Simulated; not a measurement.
Abridged output of a molecular run:

```
Functional definition: HF
1637 factors; integrals over basis functions are off by at most 9.5e-4 eV
mean field evaluation 1: about -42054.5380 eV, gradient 2.6e1 eV
mean field evaluation 2: about -42054.6531 eV, gradient 2.6e1 eV
mean field evaluation 4: about -42056.7210 eV, gradient 2.9e0 eV
mean field evaluation 8: about -42056.7567 eV, gradient 2.0e-1 eV
mean field -42056.75697057 eV, -1545.5573115748 hartree, gradient 6.0e-6 eV, S^2 0.000000; 0 other end points of the search recorded, 0 dependent functions left out
20 core orbitals not correlated: weight in the atoms' cores, before any rotation towards them, 1.000 or more for the frozen orbitals, at most 0.000 for the correlated occupied ones
reference -42056.75697057 eV, -1545.5573115748 hartree; 20, 20 occupied and 209, 209 virtual orbitals, 1637 factors
second order -27.18402713 eV of doubles, -0.00000000 eV of singles
cycle   1  -27.77852057 eV  change   -5.9e-1 eV  update   1.2e-1
cycle   2  -28.40064773 eV  change   -6.2e-1 eV  update   3.2e-2
cycle   3  -28.52684404 eV  change   -1.3e-1 eV  update   1.8e-2
cycle   4  -28.51319204 eV  change    1.4e-2 eV  update   5.0e-3
cycle   5  -28.51003624 eV  change    3.2e-3 eV  update   2.3e-3
cycle   6  -28.51041737 eV  change   -3.8e-4 eV  update   6.1e-4
cycle   7  -28.51027256 eV  change    1.4e-4 eV  update   2.5e-4
cycle   8  -28.51026642 eV  change    6.1e-6 eV  update   7.5e-5
cycle   9  -28.51029965 eV  change   -3.3e-5 eV  update   3.3e-5
perturbative correction -1.18882982 eV, -0.0436886901 hartree
Total energy: -42086.45610005 eV, -1546.6487344521 hartree
```

Its atoms:

Z-matrix (Å, degrees):
```
C
S 1 1.822
H 1 1.088 2 111.6
H 1 1.088 2 111.6 3 123.5
H 1 1.090 2 105.5 3 -118.3
In 2 2.348 1 100.9 3 -62.0
Cl 6 2.305 2 124.7 1 180.0
Cl 6 2.319 2 118.9 1 -0.1
```

(1) Which basis set was used?
A. def2-SVPD
B. def2-SVP
C. cc-pV(Q+d)Z
D. def2-TZVPP

(2) Write the keys of the input that set method, charge and spin (a neutral closed shell needs none for the last two).

Answers

(1) D. It gives 249 functions.

(2) 
```yaml
correlation: {method: ccsd_t}
```

Wall times of runs on this molecule (8 atoms): CCSD(T)/def2-SVP single point, 6.5 s; CCSD(T)/def2-TZVPP single point, 3.8 min. They ran on 4 threads of Arm Neoverse V2. The hosts were shared, so the times are rough. The program was a development build.
